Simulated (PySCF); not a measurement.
B(Cl)2(OH) (BCl2HO), SMILES B(Cl)(O)Cl. Atoms are numbered in the order given.

```xyz
5

B      0.3653     0.0091     0.0000
Cl    -0.5585    -1.5089     0.0000
Cl    -0.4796     1.5526     0.0000
O      1.7167     0.0127     0.0000
H      2.0874    -0.8897     0.0000
```
Charge 0, spin multiplicity 1.

Geometry: PBE-D3(BJ)/def2-SVP. One conformer was computed; it need not be the lowest.

Calculation: HF/def2-TZVPD (PySCF).

ESP charges are fitted to the potential on shells at 1.4 to 2.0 van der Waals radii. Atomic charges (e):

```
atom    IAO  meta-Löwdin  ESP fit
----  -----  -----------  -------
B1     0.46         0.43        …
Cl2   -0.14        -0.14        …
Cl3   -0.11        -0.11        …
O4    -0.59        -0.55        …
H5     0.39         0.37        …
```

### Question
What belongs in the gaps? (Estimate from the structure and the level; the computed values follow.)

### Answer

- B1, ESP fit: 0.38
- Cl2, ESP fit: -0.16
- Cl3, ESP fit: -0.11
- O4, ESP fit: -0.53
- H5, ESP fit: 0.41
